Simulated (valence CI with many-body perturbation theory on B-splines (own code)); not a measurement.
Sensitivity of CI+MBPT for Th VIII

Computed by relativistic CI+MBPT: five valence electrons over a frozen Dirac-Fock core [Xe] 4f14 5d10, a basis of 6 s, 6 p, 5 d, 3 f, 1 g functions for each j, with the one-electron correlation potential Σ1 (screened to all orders), the two-electron term Σ2, the three-electron term Σ3, Breit, model QED; selected single and double excitations, second order for the rest, scaled by the run's own slope (own B-spline code, finite nucleus).

No measured levels were compared; by estimate levels hold to about 250 cm⁻¹ or 0.2 % of their energy and the worst to 1 %, as in measured heavy ions of charge 2 to 7; those with d or f electrons hold less well. Among the levels kept, up to 640 cm⁻¹ of a level comes from second order outside the variational space, and about a tenth of that is noise between levels of different J, which matters for small intervals.

The reference run has the lowest level (6s^2 6p1/2^2 6p3/2) J=3/2 and an ionisation energy of 95.9592 eV. Its largest variational space holds 9999 state functions.

Levels are named by their leading jj configuration (3d3/2^4 stands for four electrons in 3d with j = 3/2), which in mixed levels can hold well under half, so a name can repeat and another be missing. Letters in brackets count levels of one name in rising energy.

Changed runs:
A. core polarisation of operators on → off; scale of Σ1 1 → 0; scale of Σ2 1 → 0; three-electron term on → off
B. highest l in the core sums 6 → 3
C. size limit of the variational space 10000 → 3000; scale of Σ2 1 → 0.5
D. Davidson tolerance 2e-05 → 0.03 (bad on purpose)

Excitation energies of the reference run in cm⁻¹, and shifts in cm⁻¹:

| Level | Reference | A | B | C | D |
| --- | --- | --- | --- | --- | --- |
| (6s^2 6p1/2 6p3/2^2) J=3/2 | 67474 | -3932 | -303 | -616 | -3.1 |
| (6s^2 6p1/2 6p3/2^2) J=5/2 | 75895 | -3521 | +308 | -298 | -52 |
| (6s^2 6p1/2 6p3/2^2) J=1/2 | 89677 | -2750 | +493 | -30 | +22 |
| (5f5/2 6s^2 6p1/2^2) J=5/2 | 115794 | +11560 | +15322 | +5101 | -23 |
| (5f7/2 6s^2 6p1/2^2) J=7/2 | 124182 | +10736 | +15733 | +5054 | -20 |
| (6s^2 6p3/2^3) J=3/2 | 158068 | -6579 | +564 | -628 | -10 |
| (5f5/2 6s^2 6p1/2 6p3/2) J=7/2 [a] | 179515 | +6875 | +15251 | +4322 | -51 |
| (5f5/2 6s^2 6p1/2 6p3/2) J=5/2 [a] | 180947 | +7395 | +15180 | +4445 | -45 |
| (5f5/2 6s^2 6p1/2 6p3/2) J=3/2 [a] | 185654 | +8019 | +15467 | +4685 | -27 |
| (5f7/2 6s^2 6p1/2 6p3/2) J=9/2 [a] | 187049 | +6664 | +15388 | +4243 | -27 |
| (5f7/2 6s^2 6p1/2 6p3/2) J=7/2 [a] | 187455 | +6591 | +15368 | +4369 | -50 |
| (5f7/2 6s^2 6p1/2 6p3/2) J=9/2 [b] | 189561 | +7001 | +15705 | +4583 | -24 |
| Ionisation energy (eV) | 95.9592 | -1.0133 | +0.7488 | +0.2116 | +0.0044 |

Time and hardware: 5 timed runs behind this took 2.3 to 3.2 min of wall time each (median 3 min), on one thread of Arm Neoverse N1. The hosts were shared with other jobs.
